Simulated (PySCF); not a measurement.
Species: C3H5BN2.
Numbering: `[BH3-:1][N+:2]#[C:3][CH2:4][C:5]#[N:6]` (hydrogens: H7, H8, H9 on B1; H10, H11 on C4)

The closed-shell ground state was solved at several levels (PySCF, density fitting, gas phase, non-relativistic). Isolated species at its PBE0-D3(BJ)/def2-SVP geometry, gas phase.

```csv
level,basis functions,total energy (Eh),HOMO (eV),LUMO (eV),gap (eV),dipole (D)
PBE0/pcSseg-2,286,-251.3970,-8.12,-1.49,6.63,5.89
PBE0/pcSseg-1,127,-251.2772,-8.13,-1.47,6.66,5.91
B3LYP/pcJ-1,212,-251.6340,-7.96,-1.72,6.24,5.94
```

(1) Estimate the row for PBE0/def2-SVPD, a basis of 160 functions; the other rows only guide the guess.

(2) Over all these levels, which gives the widest orbital gap and which the narrowest?

(3) How much does the basis alone move the frontier levels among the 3 PBE0 rows (the withheld one included)?

(4) How far do the dipole and the HOMO energy spread over the levels?

Answers

(1) Total energy -251.1309 Eh, HOMO -8.12 eV, LUMO -1.50 eV, gap 6.62 eV, dipole 5.84 D.

(2) PBE0/pcSseg-1 (global hybrid, 25 % exact exchange) has the widest, 6.66 eV, and B3LYP/pcJ-1 (global hybrid, 20 % exact exchange) the narrowest, 6.24 eV. Functional and basis both differ between the two, so the spread mixes both effects.

(3) The HOMO by 0.01 eV and the LUMO by 0.03 eV. By rising basis size (HOMO, LUMO in eV): pcSseg-1 -8.13, -1.47; def2-SVPD -8.12, -1.50; pcSseg-2 -8.12, -1.49.

(4) The dipole runs from 5.84 to 5.94 D (mean 5.89 D) and the HOMO from -8.13 to -7.96 eV.

Wall times with 11 atoms in the input: PBE0/pcSseg-1 NMR shielding, 7.1 s; B3LYP/pcJ-1 indirect spin-spin coupling, 18 s; PBE0/pcSseg-2 NMR shielding, 25 s; TDDFT PBE0/def2-SVPD, 40 s. They ran on one thread (processor not recorded). The times give a sense of scale, and aren't a controlled comparison.
